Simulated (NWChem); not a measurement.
```json
[
 {"": "A", "SMILES": "O=C=N[SiH2]Cl", "formula": "CH2ClNOSi", "geometry optimised at": "PBE0/def2-SVP"},
 {"": "B", "SMILES": "F[Si@@H]([SiH2]Cl)N", "formula": "Si2NH5ClF", "geometry optimised at": "B3LYP/6-31G* (spherical d)"},
 {"": "C", "SMILES": "CN[SiH2]C", "formula": "C2H9NSi", "geometry optimised at": "B3LYP/6-31G* (spherical d)"},
 {"": "D", "SMILES": "C#CC1=COC1", "formula": "C5H4O", "geometry optimised at": "PBE-D3(BJ)/def2-SVP"}
]
```

Q: Rank by solvation free energy in water, lowest first, as NWChem gives it at PBE/def2-SVP with SMD on gas-phase geometries. Flexible species stand in one conformer each, which need not be the lowest.

A: D (-2.0 kcal/mol), B (-0.8 kcal/mol), C (1.1 kcal/mol), A (3.5 kcal/mol)
